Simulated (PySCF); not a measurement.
A series of related molecules.

All values: PBE0/pcSseg-1 (PySCF) at GFN2-xTB geometries, gas phase, one conformer each.

**Question.** Rank by the lowest Hirshfeld charge on any atom, lowest value first.
A. `C=CCn1cc(Cl)cn1`
B. `C=CCn1nccc1C1CC1`
C. `C=CCN1N=CC=C1C(F)(F)F`
D. `C=CCn1nccc1C=O`
E. `C=CCn1nccc1C#N`

**Answer.** D (-0.216 e), E (-0.206 e), B (-0.158 e), A (-0.142 e), C (-0.131 e).

**Question.** Rank by HOMO–LUMO gap, highest first.
A. `C=CCn1nccc1C=C`
B. `C=CCn1cc(Cl)cn1`
C. `C#CC1=CC=NN1CC=C`
D. `C=CCn1nccc1C(F)(F)F`
E. `C=CCn1cc(C=C)cn1`
F. `c1cc(OC)n(CC=C)n1`

**Answer.** D (7.23 eV), B (6.70 eV), F (6.56 eV), C (6.16 eV), E (5.85 eV), A (5.54 eV).

**Question.** Rank by HOMO energy, lowest first.
A. `C#Cc1ccnn1CC=C`
B. `C=CCn1nccc1OC`
C. `C=CCn1nccc1C=O`
D. `C=CCn1cc(SC)cn1`

**Answer.** C (-7.64 eV), A (-6.85 eV), B (-6.36 eV), D (-5.80 eV).

All values together:

| SMILES | formula | μ (D) | HOMO (eV) | LUMO (eV) | lowest IAO charge (e) | highest IAO charge (e) | lowest Hirshfeld charge (e) | highest Hirshfeld charge (e) |
| --- | --- | --- | --- | --- | --- | --- | --- | --- |
| C=CCn1nccc1OC | C7H10N2O | 3.00 | -6.36 | 0.20 | -0.330 (C/O) | +0.247 (C) | -0.162 (N) | +0.101 (C) |
| C=CCn1nccc1C=O | C7H8N2O | 1.42 | -7.64 | -1.82 | -0.413 (O) | +0.235 (C) | -0.216 (O) | +0.113 (C) |
| C=CCn1nccc1CC | C8H12N2 | 2.62 | -6.73 | -0.06 | -0.411 (C) | +0.184 (H) | -0.160 (N) | +0.058 (H) |
| C=CCn1nccc1C#N | C7H7N3 | 1.98 | -7.72 | -1.26 | -0.294 (C) | +0.182 (H) | -0.206 (N) | +0.075 (C) |
| C=CCn1cc(Cl)cn1 | C6H7ClN2 | 2.91 | -6.96 | -0.26 | -0.311 (C) | +0.183 (H) | -0.142 (N) | +0.063 (H) |
| C#Cc1ccnn1CC=C | C8H8N2 | 1.80 | -6.85 | -0.69 | -0.307 (C) | +0.206 (H) | -0.140 (N) | +0.096 (H) |
| C=CCn1cc(SC)cn1 | C7H10N2S | 0.95 | -5.80 | -0.11 | -0.503 (C) | +0.181 (H) | -0.149 (N) | +0.059 (H) |
| C=CCn1nccc1C1CC1 | C9H12N2 | 2.79 | -6.45 | 0.23 | -0.315 (C) | +0.185 (H) | -0.158 (N) | +0.059 (H) |
| C=CCn1nccc1C(F)(F)F | C7H7F3N2 | 0.67 | -7.71 | -0.48 | -0.296 (C) | +0.800 (C) | -0.131 (N) | +0.260 (C) |
| C=CCn1cc(C=C)cn1 | C8H10N2 | 2.19 | -6.32 | -0.47 | -0.328 (C) | +0.182 (H) | -0.151 (N) | +0.059 (H) |
| C=CCn1nccc1C=C | C8H10N2 | 2.09 | -6.43 | -0.89 | -0.317 (C) | +0.186 (H) | -0.150 (N) | +0.059 (H) |

Conformers: `[CH2:1]=[CH:2][CH2:3][n:4]1[n:5][cH:6][cH:7][c:8]1[O:9][CH3:10]` with C1–C2–C3–N4 -125°, C2–C3–N4–N5 -84°, C7–C8–O9–C10 -2°; `[CH2:1]=[CH:2][CH2:3][n:4]1[n:5][cH:6][cH:7][c:8]1[CH:9]=[O:10]` with C1–C2–C3–N4 120°, C2–C3–N4–N5 91°, C7–C8–C9–O10 177°; `[CH2:1]=[CH:2][CH2:3][n:4]1[n:5][cH:6][cH:7][c:8]1[CH2:9][CH3:10]` with C1–C2–C3–N4 131°, C2–C3–N4–N5 106°, C7–C8–C9–C10 91°; `[CH2:1]=[CH:2][CH2:3][n:4]1[n:5][cH:6][cH:7][c:8]1[C:9]#[N:10]` with C1–C2–C3–N4 -114°, C2–C3–N4–N5 -100°; `[CH2:1]=[CH:2][CH2:3][n:4]1[cH:5][c:6]([Cl:7])[cH:8][n:9]1` with C1–C2–C3–N4 127°, C2–C3–N4–C5 -63°; `[CH:1]#[C:2][c:3]1[cH:4][cH:5][n:6][n:7]1[CH2:8][CH:9]=[CH2:10]` with N6–N7–C8–C9 -91°, N7–C8–C9–C10 -125°; `[CH2:1]=[CH:2][CH2:3][n:4]1[cH:5][c:6]([S:7][CH3:8])[cH:9][n:10]1` with C1–C2–C3–N4 124°, C2–C3–N4–C5 -64°, C5–C6–S7–C8 -179°; `[CH2:1]=[CH:2][CH2:3][n:4]1[n:5][cH:6][cH:7][c:8]1[CH:9]1[CH2:10][CH2:11]1` with C1–C2–C3–N4 5°, C2–C3–N4–N5 -109°, C7–C8–C9–C10 34°; `[CH2:1]=[CH:2][CH2:3][n:4]1[n:5][cH:6][cH:7][c:8]1[C:9]([F:10])([F:11])[F:12]` with C1–C2–C3–N4 -129°, C2–C3–N4–N5 -115°; `[CH2:1]=[CH:2][CH2:3][n:4]1[cH:5][c:6]([CH:7]=[CH2:8])[cH:9][n:10]1` with C1–C2–C3–N4 -127°, C2–C3–N4–C5 63°, C5–C6–C7–C8 5°; `[CH2:1]=[CH:2][CH2:3][n:4]1[n:5][cH:6][cH:7][c:8]1[CH:9]=[CH2:10]` with C1–C2–C3–N4 -137°, C2–C3–N4–N5 -111°, C7–C8–C9–C10 -2°.

Timing: 11 timed runs behind this (PBE0/pcSseg-1 NMR shielding; inputs of 16 to 23 atoms) took 36 s to 2.2 min of wall time each (median 55 s), on one thread of various Arm Neoverse and Intel Xeon processors (where recorded). Some hosts were shared with other jobs, which can slow a run.
